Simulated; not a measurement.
All-electron atom: Th XVIII in [Xe] 4f14 5d5. Calculated with a radial shooting solver on a logarithmic mesh with Libxc functionals: Dirac Kohn-Sham, BLYP, spin-unpolarised, spherical densities, finite nucleus; open shells fill j = l - 1/2 first; Fermi nuclear charge, rms radius 5.7848 fm.

Radial electron density D(r) = 4 pi r^2 rho(r):

| r (bohr) | D(r) (e/bohr) |
|---|---|
| 0.001298 | 28.70 |
| 0.001717 | 40.67 |
| 0.002272 | 56.20 |
| 0.00303 | 75.73 |
| 0.004009 | 96.92 |
| 0.005305 | 117.4 |
| 0.007019 | 132.6 |
| 0.009362 | 138.0 |
| 0.01239 | 132.3 |
| 0.01639 | 122.9 |
| 0.02186 | 124.3 |
| 0.02892 | 145.1 |
| 0.03827 | 169.5 |
| 0.05063 | 167.8 |
| 0.06753 | 143.3 |
| 0.08936 | 145.0 |
| 0.1182 | 166.7 |
| 0.1564 | 140.9 |
| 0.2086 | 101.5 |
| 0.2761 | 114.9 |
| 0.3653 | 102.8 |
| 0.4833 | 54.94 |
| 0.6446 | 33.49 |
| 0.8529 | 21.35 |
| 1.128 | 6.625 |
| 1.505 | 0.7084 |
| 1.991 | 0.02380 |
| 2.635 | 0.0001516 |

D(r) has 4 maxima, at r = 0.00921, 0.0435, 0.121, 0.301 bohr, and minima at 0.0186, 0.0768, 0.217 bohr, inside which lie 2.06, 10.92, 30.23 electrons.

Time and hardware: the calculation behind this took 0.17 s of wall time on one thread (processor not recorded).
